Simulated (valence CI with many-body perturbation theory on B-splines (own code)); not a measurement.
# Mc¹¹⁰⁺: electric-dipole lines

Method: valence CI with perturbative core correlation (CI+MBPT): three valence electrons over a frozen Dirac-Fock core [He], a basis of 11 s, 11 p, 9 d, 7 f, 5 g, 2 h, 1 i functions for each j, with the one-electron correlation potential Σ1, the two-electron term Σ2, the three-electron term Σ3, Breit, model QED; selected CI, second order for the rest (own B-spline code, finite nucleus).

No measured spectrum was set against this ion. As an estimate, large intervals hold to a few tenths of a per cent, small ones and those within an open d or f shell to about a per cent. The start configuration was taken from a lighter ion of the sequence.

Lines 201 to 250 of 296 in falling wavelength, among levels below 3579.3 Ry, chosen from the strongest by gf and those to the six lowest levels. Wavelengths and rates use the calculated energies. Electric multipoles are in the length gauge, E1 and E2 with the static RPA response of the core. Weak lines are less certain than strong ones. Lines between different terms over intervals too small for the method are left out, as are lines whose strength nearly cancels. The highest levels of a list are the least certain.

Levels are named by their leading jj configuration (3d3/2^4 stands for four electrons in 3d with j = 3/2), which in mixed levels can hold well under half, so a name can repeat and another be missing. Letters in brackets count levels of one name in rising energy.

```csv
λ vac (nm),Upper,Lower,A (s⁻¹),S (a.u.)
0.04902,(2s 2p1/2 3d5/2) J=5/2 [b],(2s 2p1/2 2p3/2) J=5/2,1.38e+15,4.82e-04
0.04900,(2s 2p1/2 3d5/2) J=3/2,(2s 2p1/2 2p3/2) J=5/2,9.30e+13,2.16e-05
0.04898,(2s^2 3d5/2) J=5/2,(2s^2 2p3/2) J=3/2,9.75e+15,3.39e-03
0.04896,(2s 2p1/2 3d5/2) J=5/2 [b],(2s 2p1/2 2p3/2) J=3/2 [a],6.19e+14,2.15e-04
0.04894,(2s 2p1/2 3d5/2) J=3/2,(2s 2p1/2 2p3/2) J=3/2 [a],6.48e+14,1.50e-04
0.04757,(2p1/2^2 3d5/2) J=5/2,(2s^2 2p3/2) J=3/2,1.08e+13,3.43e-06
0.03960,(2s 2p1/2 4s) J=1/2 [a],(2s 2p1/2 2p3/2) J=3/2 [b],1.15e+14,7.03e-06
0.03956,(2s 2p1/2 4s) J=3/2,(2s 2p1/2 2p3/2) J=3/2 [b],1.32e+14,1.61e-05
0.03953,(2s 2p1/2 4s) J=1/2 [b],(2s 2p1/2 2p3/2) J=3/2 [b],4.67e+14,2.85e-05
0.03936,(2s 2p1/2 4s) J=1/2 [a],(2s 2p1/2 2p3/2) J=3/2 [a],7.46e+14,4.49e-05
0.03936,(2s 2p1/2 4s) J=3/2,(2s 2p1/2 2p3/2) J=5/2,6.74e+14,8.12e-05
0.03932,(2s^2 4s) J=1/2,(2s^2 2p3/2) J=3/2,8.89e+14,5.34e-05
0.03932,(2s 2p1/2 4s) J=3/2,(2s 2p1/2 2p3/2) J=3/2 [a],6.01e+13,7.21e-06
0.03757,(2s 2p1/2 4d3/2) J=3/2 [a],(2s 2p1/2 2p3/2) J=3/2 [b],1.70e+14,1.78e-05
0.03753,(2s 2p1/2 4d3/2) J=5/2,(2s 2p1/2 2p3/2) J=3/2 [b],3.95e+13,6.18e-06
0.03752,(2s 2p1/2 4d3/2) J=3/2 [b],(2s 2p1/2 2p3/2) J=3/2 [b],1.39e+14,1.45e-05
0.03752,(2s 2p1/2 4d3/2) J=1/2,(2s 2p1/2 2p3/2) J=3/2 [b],1.46e+14,7.61e-06
0.03735,(2s 2p1/2 4d3/2) J=3/2 [a],(2s 2p1/2 2p3/2) J=3/2 [a],3.06e+14,3.15e-05
0.03734,(2s 2p1/2 4d3/2) J=5/2,(2s 2p1/2 2p3/2) J=5/2,4.31e+14,6.65e-05
0.03734,(2s 2p1/2 4d3/2) J=3/2 [b],(2s 2p1/2 2p3/2) J=5/2,1.20e+14,1.23e-05
0.03731,(2s 2p1/2 4d3/2) J=5/2,(2s 2p1/2 2p3/2) J=3/2 [a],2.55e+13,3.92e-06
0.03731,(2s^2 4d3/2) J=3/2,(2s^2 2p3/2) J=3/2,4.98e+14,5.11e-05
0.03730,(2s 2p1/2 4d3/2) J=3/2 [b],(2s 2p1/2 2p3/2) J=3/2 [a],1.35e+14,1.39e-05
0.03730,(2s 2p1/2 4d3/2) J=1/2,(2s 2p1/2 2p3/2) J=3/2 [a],6.83e+13,3.50e-06
0.03719,(2s 2p1/2 4d5/2) J=5/2 [a],(2s 2p1/2 2p3/2) J=3/2 [b],6.10e+14,9.30e-05
0.03717,(2s^2 3p1/2) J=1/2,(2s 2p1/2^2) J=1/2,6.72e+13,3.41e-06
0.03715,(2s 2p1/2 4d5/2) J=3/2,(2s 2p1/2 2p3/2) J=1/2,2.40e+15,2.43e-04
0.03714,(2s 2p1/2 4d5/2) J=5/2 [b],(2s 2p1/2 2p3/2) J=3/2 [b],2.19e+15,3.33e-04
0.03714,(2s 2p1/2 4d5/2) J=3/2,(2s 2p1/2 2p3/2) J=3/2 [b],5.57e+14,5.63e-05
0.03714,(2p1/2^2 4d5/2) J=5/2,(2p1/2^2 2p3/2) J=3/2,3.22e+15,4.89e-04
0.03705,(2s 2p1/2 4p3/2) J=5/2,(2s^2 2p3/2) J=3/2,2.26e+13,3.40e-06
0.03704,(2s 2p1/2 3s) J=1/2 [a],(2s 2p1/2^2) J=1/2,2.38e+14,1.20e-05
0.03701,(2s 2p1/2 3s) J=3/2,(2s 2p1/2^2) J=1/2,4.41e+14,4.41e-05
0.03697,(2s 2p1/2 4d5/2) J=5/2 [a],(2s 2p1/2 2p3/2) J=3/2 [a],2.61e+15,3.90e-04
0.03697,(2s 2p1/2 4d5/2) J=7/2,(2s 2p1/2 2p3/2) J=5/2,3.20e+15,6.38e-04
0.03696,(2s 2p1/2 4d5/2) J=5/2 [b],(2s 2p1/2 2p3/2) J=5/2,5.02e+14,7.51e-05
0.03696,(2s 2p1/2 4d5/2) J=3/2,(2s 2p1/2 2p3/2) J=5/2,3.26e+13,3.25e-06
0.03693,(2s^2 4d5/2) J=5/2,(2s^2 2p3/2) J=3/2,3.19e+15,4.76e-04
0.03693,(2s 2p1/2 4d5/2) J=5/2 [b],(2s 2p1/2 2p3/2) J=3/2 [a],5.10e+14,7.60e-05
0.03693,(2s 2p1/2 4d5/2) J=3/2,(2s 2p1/2 2p3/2) J=3/2 [a],2.10e+14,2.09e-05
0.03691,(2s 2p1/2 3s) J=1/2 [b],(2s 2p1/2^2) J=1/2,1.84e+14,9.12e-06
0.03689,(2s 2p3/2 3s) J=3/2 [a],(2s 2p1/2 2p3/2) J=3/2 [b],3.60e+13,3.57e-06
0.03679,(2s^2 3s) J=1/2,(2s^2 2p1/2) J=1/2,4.32e+14,2.12e-05
0.03678,(2s 2p3/2 3s) J=5/2,(2s 2p1/2 2p3/2) J=5/2,3.26e+14,4.80e-05
0.03675,(2s 2p3/2 3s) J=5/2,(2s 2p1/2 2p3/2) J=3/2 [a],2.60e+14,3.82e-05
0.03674,(2s 2p3/2 3s) J=1/2,(2s 2p1/2 2p3/2) J=3/2 [b],5.90e+14,2.89e-05
0.03672,(2s 2p3/2 3s) J=3/2 [b],(2s 2p1/2 2p3/2) J=3/2 [b],1.90e+14,1.85e-05
0.03671,(2s 2p3/2 3s) J=3/2 [a],(2s 2p1/2 2p3/2) J=5/2,3.55e+14,3.47e-05
0.03668,(2s 2p3/2 3s) J=3/2 [a],(2s 2p1/2 2p3/2) J=3/2 [a],7.14e+13,6.95e-06
0.03642,(2s 2p1/2 3p1/2) J=1/2 [a],(2s^2 2p1/2) J=1/2,1.67e+15,7.95e-05
```

The calculation behind this needed 1.9 min (wall time) on one thread of Arm Neoverse V1. The host was shared with other jobs, which can slow a run.
